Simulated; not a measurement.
Species: Po I. Configuration: [Hg] 6p(up 2.75, down 1.25) (fractional occupations, a model configuration). All-electron calculation, scalar-relativistic Kohn-Sham, SCAN, spin-polarised, spherical densities, finite nucleus; meta-GGA in the generalised Kohn-Sham scheme; Fermi nuclear charge, rms radius 5.5628 fm. Program: a radial shooting solver on a logarithmic mesh with Libxc functionals.

Unscreened Slater integrals over Kohn-Sham orbitals (cm^-1). They are taken over the spin-up orbitals.

F0(6p,6p): 71589
F2(6p,6p): 38252
F0(6p,6s): 80434
G1(6p,6s): 48552
F0(6p,5d): 89565
F2(6p,5d): 26479
G1(6p,5d): 9502.2
G3(6p,5d): 8130.4
F0(6p,5p): 91634
F2(6p,5p): 20233
G0(6p,5p): 3265.8
G2(6p,5p): 4412.7
F0(6s,6s): 94909
F0(6s,5d): 113470
G2(6s,5d): 21893
F0(6s,5p): 117680
G1(6s,5p): 8706.0
F0(5d,5d): 168380
F2(5d,5d): 88195
F4(5d,5d): 59107
F0(5d,5p): 186860
F2(5d,5p): 95231
G1(5d,5p): 116760
G3(5d,5p): 72899
F0(5p,5p): 214190
F2(5p,5p): 115740

Derived for the open shells (J is the average intra-shell exchange parameter used in DFT+U). 6p: J = F2/5 = 7650 cm^-1.

The calculation behind this took 0.51 s of wall time on one thread (processor not recorded).
